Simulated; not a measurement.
Reactions of GeH6OSi, SMILES `[OH][GeH2][SiH3]`.

Gas-phase electronic energies from the program, PBE0-D4/def2-TZVP geometries. CBS: MP2 limit from def2 TZ/QZ plus the TZ coupled-cluster correction, frozen cores. This one scheme is used for every species. Functionals use def2-TZVPP. For Ge, Se outer-core shells are correlated without core-valence functions, which leaves a few kJ/mol of doubt a bond. Scalar relativity is left out up to krypton. Each species was taken in one conformer, which may not be the lowest.

```
                                                                            reaction  CCSD(T)/CBS(def2) (kcal/mol)
                               `[OH][GeH2][SiH3]` + `BC` → `C[BH][GeH2][SiH3]` + H₂O                             ?
                       `[OH][GeH2][SiH3]` + `O[SiH3]` → `[OH][GeH2][O][SiH3]` + SiH₄                             ?
                                      `[OH][GeH2][SiH3]` + H₂ → `[SiH3][GeH3]` + H₂O                          -2.2
                 `[OH][GeH2][SiH3]` + `C=C=C(N)F` → `C=C=C(F)N[SiH3]` + `[OH][GeH3]`                          -9.0
`[OH][GeH2][SiH3]` + `[OH][Al]([OH])[Cl]` → `[OH][Al]([Cl])[O][SiH3]` + `[OH][GeH3]`                         -22.5
                              `[OH][GeH2][SiH3]` + `NCF` → `[OH][GeH2][NH]CF` + SiH₄                          -3.2
             `[OH][GeH2][SiH3]` + `CO[SiH](N)O` → `CO[SiH](N)O[SiH3]` + `[OH][GeH3]`                         -22.2
             `[OH][GeH2][SiH3]` + `C=C1C[Se]1` → `[SiH3]/C=C1\C[Se]1` + `[OH][GeH3]`                           0.6
                 `[OH][GeH2][SiH3]` + `C[SiH2]BO` → `C[SiH2]BO[SiH3]` + `[OH][GeH3]`                         -15.8
        `[OH][GeH2][SiH3]` + `[OH][GeH2][SH]` → `[SiH3][O][GeH2][SH]` + `[OH][GeH3]`                             ?
```

(1) Fill in the missing values. (Best estimate.)

Largest T1 diagnostic: 0.013, for `C[SiH2]BO`.

Answers

(1) The program gave: `[OH][GeH2][SiH3]` + `BC` → `C[BH][GeH2][SiH3]` + H₂O: +1.5 kcal/mol; `[OH][GeH2][SiH3]` + `O[SiH3]` → `[OH][GeH2][O][SiH3]` + SiH₄: -12.0 kcal/mol; `[OH][GeH2][SiH3]` + `[OH][GeH2][SH]` → `[SiH3][O][GeH2][SH]` + `[OH][GeH3]`: -21.0 kcal/mol.

Wall-clock times of runs on species here (2 to 15 atoms): PBE0-D4/def2-TZVPP single point (24 runs), 0.05 to 4.1 s each on 2 to 4 threads, plus one NVIDIA H100 GPU for one of the runs; PBE0-D4/def2-TZVP relaxation (24 runs), 0.15 to 98 s each on 2 to 4 threads, plus one NVIDIA H100 GPU for one of the runs; PBE0-D4/def2-TZVP vibrational analysis (17 runs), 0.15 s to 3.1 min each on 2 to 4 threads; CCSD(T)/def2-TZVPP single point (24 runs), 0.1 s to 7.1 min each on 2 to 4 threads, plus one NVIDIA H100 GPU for 2 of the runs. They ran on various AMD EPYC, Arm Neoverse and Intel Xeon processors (where recorded). Some hosts and some GPUs were shared, so the times are rough. The program was a development build.
